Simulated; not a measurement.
`[CH3][Ge][O][SiH3]` + `N=CCl` → `[SiH3]/N=C/Cl` + `[CH3][Ge][OH]` at 298.15 K and 1 bar (ligand exchange at the Si–O bond).

Gas-phase electronic energies from the program, PBE0-D4/def2-TZVP geometries. CCSD(T)/CBS adds triple-zeta CCSD(T) − MP2 to the extrapolated MP2 energy (def2 sets, frozen cores). This one scheme is used for every species. For Ge outer-core shells are correlated without core-valence functions, which leaves a few kJ/mol of doubt a bond. Scalar relativity is left out up to krypton. Each species was taken in one conformer, which may not be the lowest.

```csv
species,CCSD(T)/CBS energy (Eh),H − E (kJ/mol),S (J/(mol·K))
`[CH3][Ge][O][SiH3]`,-2482.07221,191.4,367.8
`N=CCl`,-553.70684,94.3,259.9
`[SiH3]/N=C/Cl`,-844.00397,139.8,317.1
`[CH3][Ge][OH]`,-2191.75471,143.8,303.0
```

H − E and S are ideal-gas, rigid-rotor, harmonic terms from PBE0-D4/def2-TZVP, for one conformer and one mirror image of each species. 1 Eh = 2625.50 kJ/mol, R = 8.31446 J/(mol·K).

Q: By hand: ΔE, ΔH, ΔS and ΔG.

A: ΔE = (-844.00397) + (-2191.75471) − (-2482.07221) − (-553.70684) = 0.02037 Eh = 53.5 kJ/mol. Δ(H − E) = 139.8 + 143.8 − 191.4 − 94.3 = -2.1, so ΔH = 51.4 kJ/mol. ΔS = 317.1 + 303.0 − 367.8 − 259.9 = -7.6 J/(mol·K). ΔG = 51.4 − 298.15 × (-7.6)/1000 = 53.7 kJ/mol.

Q: By hand: the equilibrium constant, and the temperature at which ΔG would vanish if ΔH and ΔS stayed fixed.

A: log₁₀ K = −ΔG/(RT ln 10) = -9.4. ΔH and −TΔS have one sign here, so there is no such temperature.

The number of gas molecules stays the same, so ΔS is small and ΔH decides. A doubt of 5 kJ/mol in ΔE shifts log₁₀ K by 0.9 here. Other conformers and mirror images would add mixing entropy, several J/(mol·K) or more a flexible species. These are equilibria of isolated gas molecules and say nothing of rates. Largest T1 diagnostic: 0.014 (customary marks: 0.02 for closed shells, 0.045 for open ones).

ΔS is within the doubt of such terms, so its sign, and with it that verdict, could turn.

Wall-clock times of runs on species here (5 to 10 atoms): PBE0-D4/def2-TZVP relaxation (4 runs), 9.5 to 70 s each; PBE0-D4/def2-TZVP vibrational analysis (4 runs), 28 s to 7.9 min each. They ran on 2 threads of Arm Neoverse V1 or Arm Neoverse V2 (where recorded). Some hosts were shared, so the times are rough. The program was a development build.
